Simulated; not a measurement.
Total energies of CH₆AlAsCl₂ (`[CH3][Al-]([Cl])([Cl])[AsH3+]`).

Z-matrix (Å, degrees):
```
C
Al 1 1.940
H 1 1.094 2 110.1
H 1 1.094 2 111.7 3 119.1
H 1 1.093 2 111.8 3 -119.2
Cl 2 2.124 1 119.1 3 -74.3
Cl 2 2.124 1 119.1 3 74.6
As 2 2.658 1 103.4 3 -179.9
H 8 1.508 2 121.1 1 0.5
H 8 1.505 2 118.4 1 -120.1
H 8 1.505 2 118.4 1 121.1
```

The species carries charge 0 and has multiplicity 1. Correlated methods include outer-core shells of As, which these sets cover unevenly. Scalar relativity is left out up to krypton. The structure was optimised at the PBE0-D4/def2-TZVP level. Basis def2-TZVPP.

RPA on PBE orbitals: Hartree–Fock energy of these orbitals -3436.62006 Eh, correlation -1.53353 Eh (frozen core).

```tsv
functional	energy without D4 (Eh)	D4 term (kJ/mol)
LDA (SPW92)	-3432.89842	–
PBE	-3439.70790	-31.0
revPBE	-3440.20697	-74.7
BLYP	-3440.63099	-64.4
r2SCAN	-3440.50827	-7.8
B97M-V	-3439.92499	–
B3LYP	-3440.72654	-50.3
r2SCANh	-3440.49739	-8.5
CAM-B3LYP	-3440.75633	-28.5
ωB97M-V	-3440.40713	–
```

Give the same for PBE0, r2SCAN0, HSE06 (plane-wave form), BHLYP, LC-ωPBE, ωB97X-V, B2PLYP, PBE-QIDH. (An estimate is asked.)

The program gave:
```
             functional  energy without D4 (Eh)  D4 term (kJ/mol)
                   PBE0             -3439.88600             -27.1
                r2SCAN0             -3440.48248              -9.5
HSE06 (plane-wave form)             -3439.86325             -25.8
                  BHLYP             -3440.58621             -44.3
                LC-ωPBE             -3439.97453                 –
                ωB97X-V             -3440.23697                 –
                 B2PLYP             -3439.83611                 –
               PBE-QIDH             -3439.31028                 –
```

B3LYP takes the VWN-RPA correlation (the form of Gaussian; ORCA's B3LYP/G). HSE06 is the plane-wave form, built on full-range PBE exchange. The double hybrids freeze the cores in their second-order part.

LC-ωPBE has ω = 0.4 bohr⁻¹.

Wall-clock times of runs on this molecule (11 atoms): LC-wPBE/def2-TZVPP single point, 4.1 s; PBE0-D4/def2-TZVPP single point, 6 s; wB97X-V/def2-TZVPP single point, 13 s; wB97M-V/def2-TZVPP single point, 20 s; PBE0-D4/def2-TZVP relaxation, 35 s; PBE0-D4/def2-TZVP vibrational analysis, 4.9 min. They ran on 4 threads of Arm Neoverse V2. The hosts were shared, so the times are rough. The program was a development build.
